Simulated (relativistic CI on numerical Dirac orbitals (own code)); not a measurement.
# Calculated levels, At LXVIII

Method of calculation: Dirac-Coulomb-Breit CI, separate exchange-only KLI orbitals for each configuration, a model potential for QED, unscaled Slater integrals (own radial code, finite nucleus).

Configurations in the expansion (outside the closed core [Ne]): 3s²3p⁶, 3s²3p⁵3d, 3s3p⁶3d, 3s²3p⁵4s, 3s²3p⁵4p, 3s²3p⁵4d, 3s²3p⁵4f, 3s3p⁶4s, 3p⁶3d², 3p⁵3d³, 3p⁵3d²4s, 3p⁵3d²4p, 3p⁵3d²4d, 3p⁵3d²4f, 3p⁶3d4s, 3p⁵3d4s², 3p⁵3d4s4p, 3p⁵3d4s4d, 3p⁵3d4s4f. Double excitations out of closed p, d and f shells are left out; levels of such configurations are missing from the list, as are those of other unlisted configurations, and high levels can miss mixing partners.

| No. | Configuration | Term | J | E (eV) | % | Next component (%) | Lifetime (s) | jj configuration (%) |
| --- | --- | --- | --- | --- | --- | --- | --- | --- |
| 1 | 3s²3p⁶ | ¹S | 0 | 0.00 | 100 |  |  | closed (100) |
| 2 | 3s²3p⁵3d | ³P° | 0 | 284.48 | 100 |  |  | 3p3/2^3 3d3/2 (100) |
| 3 | 3s²3p⁵3d | ³P° | 1 | 299.06 | 64 | 34 ³D° | 6.42e-11 | 3p3/2^3 3d3/2 (98) |
| 4 | 3s²3p⁵3d | ³F° | 3 | 302.36 | 55 | 38 ¹F° | 2.01e-01 | 3p3/2^3 3d3/2 (100) |
| 5 | 3s²3p⁵3d | ³D° | 2 | 307.74 | 53 | 19 ³F° | 2.64e-04 | 3p3/2^3 3d3/2 (100) |
| 6 | 3s²3p⁵3d | ³F° | 4 | 443.00 | 100 |  | 6.30e-08 | 3p3/2^3 3d5/2 (100) |
| 7 | 3s²3p⁵3d | ¹D° | 2 | 449.89 | 47 | 43 ³P° | 5.22e-08 | 3p3/2^3 3d5/2 (100) |
| 8 | 3s²3p⁵3d | ³D° | 3 | 463.21 | 70 | 28 ¹F° | 4.74e-08 | 3p3/2^3 3d5/2 (100) |
| 9 | 3s²3p⁵3d | ¹P° | 1 | 498.80 | 57 | 23 ³P° | 5.40e-13 | 3p3/2^3 3d5/2 (98) |
| 10 | 3s²3p⁵3d | ³F° | 2 | 976.64 | 74 | 21 ¹D° | 3.45e-10 | 3p1/2 3p3/2^4 3d3/2 (100) |
| 11 | 3s²3p⁵3d | ³D° | 1 | 1021.52 | 46 | 41 ¹P° | 9.07e-14 | 3p1/2 3p3/2^4 3d3/2 (99) |
| 12 | 3s²3p⁵3d | ³P° | 2 | 1127.98 | 46 | 37 ³D° | 3.42e-10 | 3p1/2 3p3/2^4 3d5/2 (100) |
| 13 | 3s²3p⁵3d | ³F° | 3 | 1133.99 | 43 | 34 ¹F° | 3.34e-10 | 3p1/2 3p3/2^4 3d5/2 (100) |
| 14 | 3s3p⁶3d | ³D | 1 | 1252.02 | 100 |  | 6.66e-14 | 3s 3d3/2 (100) |
| 15 | 3s3p⁶3d | ³D | 2 | 1260.61 | 68 | 32 ¹D | 6.54e-14 | 3s 3d3/2 (99) |
| 16 | 3s3p⁶3d | ³D | 3 | 1401.11 | 100 |  | 6.61e-14 | 3s 3d5/2 (100) |
| 17 | 3s3p⁶3d | ¹D | 2 | 1418.11 | 68 | 32 ³D | 6.72e-14 | 3s 3d5/2 (99) |
| 18 | 3p⁶3d² | ³F | 2 | 2523.71 | 71 | 25 ¹D |  | 3d3/2^2 (100) |
| 19 | 3p⁶3d² | ³P | 0 | 2554.24 | 66 | 34 ¹S |  | 3d3/2^2 (100) |
| 20 | 3p⁶3d² | ³F | 3 | 2667.99 | 100 |  |  | 3d3/2 3d5/2 (100) |
| 21 | 3p⁶3d² | ³P | 2 | 2681.34 | 50 | 28 ¹D |  | 3d3/2 3d5/2 (100) |
| 22 | 3p⁶3d² | ¹G | 4 | 2684.98 | 74 | 26 ³F |  | 3d3/2 3d5/2 (99) |
| 23 | 3p⁶3d² | ³P | 1 | 2687.94 | 100 |  |  | 3d3/2 3d5/2 (100) |
| 24 | 3p⁵3d³ | ³D° | 2 | 2813.13 | 28 | 17 ⁵F° |  | 3p3/2^3 3d3/2^3 (99) |
| 25 | 3p⁵3d³ | ⁵D° | 1 | 2820.75 | 25 | 23 ³P° |  | 3p3/2^3 3d3/2^3 (97) |
| 26 | 3p⁶3d² | ³F | 4 | 2822.30 | 74 | 26 ¹G |  | 3d5/2^2 (99) |
| 27 | 3p⁵3d³ | ³P° | 0 | 2824.66 | 48 | 44 ⁵D° |  | 3p3/2^3 3d3/2^3 (99) |
| 28 | 3p⁵3d³ | ³F° | 3 | 2825.56 | 25 | 19 ³G° |  | 3p3/2^3 3d3/2^3 (99) |
| 29 | 3p⁶3d² | ¹D | 2 | 2833.92 | 47 | 46 ³P |  | 3d5/2^2 (100) |
| 30 | 3p⁶3d² | ¹S | 0 | 2864.41 | 66 | 34 ³P |  | 3d5/2^2 (100) |
| 31 | 3p⁵3d³ | ⁵F° | 3 | 2945.94 | 38 | 22 ³D° |  | 3p3/2^3 3d3/2^2 3d5/2 (99) |
| 32 | 3p⁵3d³ | ⁵G° | 4 | 2952.85 | 34 | 21 ³F° |  | 3p3/2^3 3d3/2^2 3d5/2 (99) |
| 33 | 3p⁵3d³ | ⁵S° | 2 | 2954.95 | 25 | 23 ³P° |  | 3p3/2^3 3d3/2^2 3d5/2 (99) |
| 34 | 3p⁵3d³ | ⁵D° | 2 | 2959.20 | 42 | 29 ³F° |  | 3p3/2^3 3d3/2^2 3d5/2 (97) |
| 35 | 3p⁵3d³ | ⁵D° | 1 | 2960.86 | 40 | 34 ³D° |  | 3p3/2^3 3d3/2^2 3d5/2 (99) |
| 36 | 3p⁵3d³ | ³H° | 6 | 2962.39 | 42 | 26 ³I° |  | 3p3/2^3 3d3/2^2 3d5/2 (100) |
| 37 | 3p⁵3d³ | ³G° | 5 | 2962.59 | 33 | 33 ³H° |  | 3p3/2^3 3d3/2^2 3d5/2 (98) |
| 38 | 3p⁵3d³ | ³G° | 3 | 2964.10 | 43 | 20 ³F° |  | 3p3/2^3 3d3/2^2 3d5/2 (99) |
| 39 | 3p⁵3d³ | ⁵D° | 0 | 2964.17 | 40 | 39 ³P° |  | 3p3/2^3 3d3/2^2 3d5/2 (98) |
| 40 | 3p⁵3d³ | ³F° | 4 | 2965.01 | 28 | 23 ³H° |  | 3p3/2^3 3d3/2^2 3d5/2 (99) |
| 41 | 3p⁵3d³ | ³G° | 4 | 2972.52 | 37 | 22 ³F° |  | 3p3/2^3 3d3/2^2 3d5/2 (99) |
| 42 | 3p⁵3d³ | ³D° | 2 | 2974.95 | 33 | 23 ¹D° |  | 3p3/2^3 3d3/2^2 3d5/2 (99) |
| 43 | 3p⁵3d³ | ³S° | 1 | 2976.08 | 32 | 25 ³P° |  | 3p3/2^3 3d3/2^2 3d5/2 (99) |
| 44 | 3p⁵3d³ | ³G° | 3 | 2976.53 | 26 | 24 ³F° |  | 3p3/2^3 3d3/2^2 3d5/2 (98) |
| 45 | 3p⁵3d³ | ¹H° | 5 | 2981.98 | 32 | 31 ³G° |  | 3p3/2^3 3d3/2^2 3d5/2 (99) |
| 46 | 3p⁵3d³ | ³F° | 4 | 2998.42 | 43 | 22 ⁵D° |  | 3p3/2^3 3d3/2^2 3d5/2 (98) |
| 47 | 3p⁵3d³ | ³P° | 2 | 3003.37 | 28 | 22 ³D° |  | 3p3/2^3 3d3/2^2 3d5/2 (98) |
| 48 | 3p⁵3d³ | ³D° | 1 | 3012.91 | 44 | 16 ⁵F° |  | 3p3/2^3 3d3/2^2 3d5/2 (97) |
| 49 | 3p⁵3d³ | ³G° | 3 | 3013.76 | 38 | 24 ¹F° |  | 3p3/2^3 3d3/2^2 3d5/2 (97) |
| 50 | 3p⁵3d³ | ³F° | 2 | 3016.49 | 48 | 22 ¹D° |  | 3p3/2^3 3d3/2^2 3d5/2 (98) |
| 51 | 3p⁵3d³ | ³G° | 3 | 3018.02 | 30 | 29 ³D° |  | 3p3/2^3 3d3/2^2 3d5/2 (98) |
| 52 | 3p⁵3d³ | ³D° | 1 | 3049.75 | 39 | 31 ¹P° |  | 3p3/2^3 3d3/2^2 3d5/2 (97) |
| 53 | 3p⁵3d³ | ⁵F° | 4 | 3093.26 | 32 | 23 ³G° |  | 3p3/2^3 3d3/2 3d5/2^2 (99) |
| 54 | 3p⁵3d³ | ⁵G° | 5 | 3098.44 | 47 | 20 ⁵F° |  | 3p3/2^3 3d3/2 3d5/2^2 (98) |
| 55 | 3p⁵3d³ | ³D° | 2 | 3101.86 | 31 | 29 ³F° |  | 3p3/2^3 3d3/2 3d5/2^2 (100) |
| 56 | 3p⁵3d³ | ⁵G° | 6 | 3102.82 | 49 | 23 ³I° |  | 3p3/2^3 3d3/2 3d5/2^2 (99) |
| 57 | 3p⁵3d³ | ³I° | 7 | 3111.04 | 100 |  |  | 3p3/2^3 3d3/2 3d5/2^2 (100) |
| 58 | 3p⁵3d³ | ³G° | 3 | 3112.36 | 24 | 21 ¹F° |  | 3p3/2^3 3d3/2 3d5/2^2 (99) |
| 59 | 3p⁵3d³ | ³G° | 5 | 3112.45 | 35 | 30 ³H° |  | 3p3/2^3 3d3/2 3d5/2^2 (99) |
| 60 | 3p⁵3d³ | ³F° | 4 | 3113.74 | 30 | 26 ³G° |  | 3p3/2^3 3d3/2 3d5/2^2 (99) |
| 61 | 3p⁵3d³ | ³P° | 1 | 3113.76 | 61 | 19 ⁵D° |  | 3p3/2^3 3d3/2 3d5/2^2 (98) |
| 62 | 3p⁵3d³ | ³D° | 2 | 3114.24 | 32 | 14 ⁵P° |  | 3p3/2^3 3d3/2 3d5/2^2 (98) |
| 63 | 3p⁵3d³ | ³D° | 3 | 3120.71 | 40 | 25 ⁵D° |  | 3p3/2^3 3d3/2 3d5/2^2 (98) |
| 64 | 3p⁵3d³ | ³F° | 4 | 3125.58 | 44 | 17 ³H° |  | 3p3/2^3 3d3/2 3d5/2^2 (99) |
| 65 | 3p⁵3d³ | ³H° | 6 | 3126.56 | 69 | 24 ¹I° |  | 3p3/2^3 3d3/2 3d5/2^2 (100) |
| 66 | 3p⁵3d³ | ³F° | 3 | 3127.78 | 44 | 31 ³D° |  | 3p3/2^3 3d3/2 3d5/2^2 (98) |
| 67 | 3p⁵3d³ | ³G° | 5 | 3128.75 | 68 | 17 ¹H° |  | 3p3/2^3 3d3/2 3d5/2^2 (100) |
| 68 | 3p⁵3d³ | ³D° | 1 | 3129.04 | 54 | 16 ¹P° |  | 3p3/2^3 3d3/2 3d5/2^2 (100) |
| 69 | 3p⁵3d³ | ¹G° | 4 | 3129.17 | 35 | 25 ³G° |  | 3p3/2^3 3d3/2 3d5/2^2 (99) |
| 70 | 3p⁵3d³ | ³P° | 0 | 3136.09 | 76 | 23 ⁵D° |  | 3p3/2^3 3d3/2 3d5/2^2 (99) |

Energies count from the lowest computed level; ° marks odd parity; lifetimes are radiative, by E1, M1, E2, M2, E3 decay to levels of this space only; some are left blank where a channel outside the calculation adds to the decay or the decay crosses a small, uncertain gap. Filled j subshells are mostly left out of the jj labels.

The mean weight of the leading LS term, summed over parents, in these 70 levels is 52 %, and that of the leading jj configuration (from the same eigenvectors) 99 %, so jj coupling describes them better and the LS labels are nominal.

At this charge energies of transitions that change n are usually good to better than 1 %, and those within a shell (Δn = 0) to a few per cent.

LS names give the leading component of a level, which can be under half, so a name can repeat, a term be missing and a line seem to break the LS rules.

Timing: the run behind this took 1.6 s of wall time on one thread of Arm Neoverse V1. The host was shared, so the time is rough.
